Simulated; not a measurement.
`[AlH2][SiH2][ZnH]` + H–F → `F[SiH2][AlH2]` + `[ZnH2]` at 700 K and 1 bar (cleavage of the Si–Zn bond).

Gas-phase electronic energies from the program, PBE0-D4/def2-TZVP geometries. CCSD(T)/CBS adds triple-zeta CCSD(T) − MP2 to the extrapolated MP2 energy (def2 sets, frozen cores). This one scheme is used for every species. Scalar relativity is left out up to krypton.

```
            species  CCSD(T)/CBS energy (Eh)  H − E (kJ/mol)  S (J/(mol·K))
`[AlH2][SiH2][ZnH]`              -2312.44185           167.4          460.8
                H–F               -100.39570            45.2          198.5
    `F[SiH2][AlH2]`               -633.31837           146.4          404.2
           `[ZnH2]`              -1779.54550            57.4          237.3
```

H − E and S are ideal-gas, rigid-rotor, harmonic terms from PBE0-D4/def2-TZVP. 1 Eh = 2625.50 kJ/mol, R = 8.31446 J/(mol·K).

Problem. By hand: ΔE, ΔH, ΔS and ΔG.

Solution. ΔE = (-633.31837) + (-1779.54550) − (-2312.44185) − (-100.39570) = -0.02632 Eh = -69.1 kJ/mol. Δ(H − E) = 146.4 + 57.4 − 167.4 − 45.2 = -8.8, so ΔH = -77.9 kJ/mol. ΔS = 404.2 + 237.3 − 460.8 − 198.5 = -17.8 J/(mol·K). ΔG = -77.9 − 700 × (-17.8)/1000 = -65.4 kJ/mol.

Problem. By hand: the equilibrium constant, and the temperature at which ΔG would vanish if ΔH and ΔS stayed fixed.

Solution. log₁₀ K = −ΔG/(RT ln 10) = 4.9. ΔG = 0 at ΔH/ΔS = 4376 K, far beyond where these terms or the molecules hold.

ΔH outweighs TΔS. A doubt of 5 kJ/mol in ΔE shifts log₁₀ K by 0.4 here. These are equilibria of isolated gas molecules and say nothing of rates. Largest T1 diagnostic: 0.016 (customary marks: 0.02 for closed shells, 0.045 for open ones).

Wall times of runs on species here (2 to 8 atoms): PBE0-D4/def2-TZVP relaxation (4 runs), 0.76 to 20 s each; PBE0-D4/def2-TZVP vibrational analysis (4 runs), 1.2 to 93 s each. They ran on 2 to 4 threads of Arm Neoverse V1 or virtual AMD Turin (where recorded). Some hosts were shared, so the times are rough. The program was a development build.
